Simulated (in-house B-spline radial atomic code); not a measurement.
Spin-orbit splittings of orbital energies (j = l + 1/2 less j = l - 1/2) and ratios of mean radii (lower j over upper j) along the 87-electron series, configuration [Rn] 7s1. Computed with an all-electron radial atomic-structure program (B-spline basis): Dirac-Hartree-Fock, average of the configuration, finite nuclei.

| ion | Z | splitting of 5p (eV) | radius ratio of 5p | splitting of 4d (eV) | radius ratio of 4d | splitting of 5d (eV) | radius ratio of 5d |
| --- | --- | --- | --- | --- | --- | --- | --- |
| Fr | 87 | 36.671 | 0.91078 | 32.165 | 0.97284 | 5.26 | 0.9695 |
| Ra+ | 88 | 40.018 | 0.9098 | 34.242 | 0.97236 | 5.8492 | 0.96992 |
| Ac2+ | 89 | 43.608 | 0.90876 | 36.424 | 0.97188 | 6.4801 | 0.97026 |

Timing: 3 timed runs behind this took 1.7 to 2 s of wall time each, on one thread (processor not recorded).
